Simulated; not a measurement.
Values are calculated unless marked as measured or tabulated.
Polarisability of the radium ion Ra+, [Rn] 7s1, at imaginary frequency. Level of theory: non-relativistic Kohn-Sham, LDA (Slater exchange, Perdew-Wang correlation), spin-polarised, spherical densities, point nucleus; open shells are filled with parallel spins first (spin-orbit coupling, left out, can overturn this in heavy ions); relativity is left out, which matters for an element this heavy (a radial shooting solver on a logarithmic mesh with Libxc functionals). Response by self-consistent Sternheimer equations with the Hartree and adiabatic LDA kernel.

| w (hartree) | alpha1(iw) (bohr^3) |
|---|---|
| 0.00266 | 156.1 |
| 0.0143 | 152.4 |
| 0.0360 | 134.9 |
| 0.0697 | 99.64 |
| 0.118 | 63.17 |
| 0.186 | 38.83 |
| 0.280 | 25.21 |
| 0.413 | 17.31 |
| 0.605 | 11.94 |
| 0.892 | 7.813 |
| 1.35 | 4.699 |
| 2.12 | 2.572 |
| 3.59 | 1.238 |
| 6.94 | 0.4603 |
| 17.5 | 0.1068 |

Static values: alpha1 = 156.2 bohr^3 (23.15 angstrom^3; uncoupled 212.2). C6 = 1903, triple-dipole C9 = 204100 atomic units. One-pole (London) frequency 4 C6 / (3 alpha1^2) = 0.104 hartree, against 0.272 for minus the highest occupied eigenvalue. The dipole shielding factor is 0.988, as the force sum rule N/Z = 0.989 demands.

The run behind this needed 1.7 s of wall time on one thread (processor not recorded).
